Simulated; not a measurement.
The iron ion Fe2+, configuration [Ne] 3s1.5 3p6 3d6 4f0.5 (fractional occupations, a model configuration). Calculated with a radial shooting solver on a logarithmic mesh with Libxc functionals: scalar-relativistic Kohn-Sham, r2SCAN, spin-polarised, spherical densities, finite nucleus; open shells are filled with parallel spins first; meta-GGA in the generalised Kohn-Sham scheme; Fermi nuclear charge, rms radius 3.7377 fm.

Normalised radial functions P(r) = r R(r), r in bohr:

```
   r/bohr * 3p up, o 3d up (the largest magnitude, 1.13, reaches the edge; | marks zero, & curves that meet)
 0.003007                             &
 0.004707                             &
 0.007308                             &
  0.01144                             o*
  0.01776                             o*
  0.02758                             o  *
  0.04317                             o    *
  0.06702                             |o       *
   0.1041                             | o          *
   0.1629                             |    o        *
   0.2529                             |     *   o
   0.3958                 *           |                 o
   0.6146  *                          |                      o
   0.9543     *                       |                     o
    1.494                   *         |             o
    2.319                           * |     o
    3.601                             *o
    5.637                             &
    8.752                             &
     13.7                             &
    21.27                             &
```

3p up: eigenvalue -90.289 eV, 1 radial node at r = 0.298 bohr, <r> = 0.847 bohr, 90 % of the charge inside 1.30 bohr. 3d up: eigenvalue -34.740 eV, 0 radial nodes, <r> = 1.000 bohr, 90 % of the charge inside 1.68 bohr.

Timing: the calculation behind this took 0.4 s of wall time on one thread (processor not recorded).
